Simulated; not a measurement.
Results of a calculation; reference values are marked as such.
All-electron atom: No65+ in [Kr] 4d1.

Level of theory: scalar-relativistic Kohn-Sham, LB94 model potential, spin-polarised, spherical densities, finite nucleus; open shells are filled with parallel spins first (spin-orbit coupling, left out, can overturn this in heavy ions); Fermi nuclear charge, rms radius 5.9 fm (estimated from 0.836 A^(1/3) + 0.57 fm) (a radial shooting solver on a logarithmic mesh with Libxc functionals).

Energy parts (hartree):
| part | energy |
|---|---|
| kinetic | 41568.4687 |
| electron-nucleus | -79503.6495 |
| Hartree | 5423.9973 |
(The LB94 potential has no energy functional, so no total or exchange-correlation energy is given.)

Orbitals (lengths in bohr, moments of r in powers of bohr; <r^-3> diverges for s and p1/2; r(max) is where P^2 peaks):
orbital  occ.  eigenvalue (hartree)    r(max)      <r^2>  <r^-3>
1s up       1             -5675.632  0.006625  0.0001921       -
1s down     1             -5675.635  0.006625  0.0001921       -
2s up       1             -1226.265   0.04078   0.002822       -
2s down     1             -1226.247   0.04078   0.002822       -
2p up       3             -1006.602   0.03607   0.002689   75300
2p down     3             -1006.586   0.03607   0.002688   75310
3s up       1             -424.0687    0.1158    0.01775       -
3s down     1             -424.0506    0.1158    0.01776       -
3p up       3             -363.8401    0.1209    0.01971   19680
3p down     3             -363.8306    0.1210    0.01972   19670
3d up       5             -321.2594   0.09907    0.01639    1976
3d down     5             -321.2231   0.09909    0.01639    1975
4s up       1             -202.4226    0.2457    0.06987       -
4s down     1             -202.3403    0.2456    0.06982       -
4p up       3             -180.3467    0.2627    0.07956    6906
4p down     3             -180.2477    0.2626    0.07952    6916
4d up       1             -163.4867    0.2577    0.07886   693.4
4d down     0             -163.3968    0.2576    0.07881   694.8
5s up       0             -118.7097    0.4357     0.1981       -
5s down     0             -118.6439    0.4357     0.1982       -
5p up       0             -108.4235    0.4648     0.2234    3222
5p down     0             -108.3644    0.4649     0.2236    3220

The highest occupied level is 4d up at -4448.7 eV. The electron density at the nucleus is 1.64e+07 e/bohr^3 (large components only). For comparison, the ionisation energy in NIST's Atomic Spectra Database is 4500 eV (theoretical). In exact Kohn-Sham theory the highest level is minus the ionisation energy, but local and semilocal functionals leave it too shallow, through self-interaction and a potential that decays too fast; potentials with the right tail come closer. Spin moment in Bohr magnetons: 1. The spin density at the nucleus is -81.4 e/bohr^3 (1s 7.4, 2s -80.4, 3s 137.9, 4s -146.4). The density falls to 0.001 e/bohr^3 at r = 0.72 bohr. Summed over all electrons, <r^2> = 1.036 bohr^2, which gives a Langevin (diamagnetic) susceptibility term of -0.82 x 10^-6 cm^3/mol.

Time and hardware: the calculation behind this took 0.18 s of wall time on one thread (processor not recorded).
